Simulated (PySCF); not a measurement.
**Finite-field polarisability of Se⁺ (selenium, charge +1)**

[Ar] 3d10 4s2 4p3, high-spin 4S determinant. Calculation: PySCF 2.14, in aug-cc-pwCVTZ-PP with ECP10MDF (8s7p6d4f1g, 96 functions); a scalar-relativistic core potential. Frozen: 3s2 3p6 3d10. Energy changes in a uniform field (μhartree):

```tsv
axis	F (au)	HF	MP2	CCSD	CCSD(T)
x	0.0038	-102.279	-100.869	-100.856	-100.880
x	0.0076	-409.221	-403.586	-403.533	-403.630
```

Task: Derive α along x at CCSD(T) from the two fields.

Result: With ΔE = −αF²/2 − γF⁴/24, α = −(16 ΔE(F) − ΔE(2F))/(6F²) = 13.97 bohr³.

Task: And the mean polarisability at each level?

Result: HF 14.16, MP2 13.97, CCSD 13.97, CCSD(T) 13.97 bohr³.
